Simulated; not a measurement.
Results of a calculation; reference values are marked as such.
Exchange energies: the exact (Fock) value of the Kohn-Sham orbitals and density-functional approximations, as 100 (|E| - |E exact|)/|E exact|, negative where the magnitude is too small. Species: Ra2+ [Rn]; Tc2+ [Kr] 4d5. Level of theory: non-relativistic Kohn-Sham, exchange-only B88, spin-polarised, spherical densities, point nucleus (a radial shooting solver on a logarithmic mesh with Libxc functionals). Every spin shell is full or empty, so the densities are truly spherical. Functionals are evaluated on that one density, not self-consistently.

\begin{tabular}{lrr}
functional & Ra2+ & Tc2+ \\ \hline
exact (hartree) & -401.072 & -124.009 \\
LDA & -3.69 & -5.19 \\
PBE & -0.38 & -0.45 \\
PBEsol & -1.78 & -2.41 \\
PW91 & 0.00 & -0.02 \\
PW86 & -0.47 & -0.12 \\
WC & -0.64 & -0.93 \\
AM05 & -3.51 & -4.80 \\
SOGGA & -1.78 & -2.42 \\
G96 & +0.43 & +0.32 \\
EV93 & -0.59 & -0.19 \\
TPSS & -0.49 & -0.23 \\
revTPSS & -0.94 & -0.89 \\
SCAN & +0.01 & +0.20 \\
MS2 & -0.71 & -0.53 \\
Tao-Mo & -0.87 & -0.77 \\
\end{tabular}

Time and hardware: of two timed runs behind this, the shorter needed 0.28 s of wall time and the longer 0.44 s, on one thread (processor not recorded).
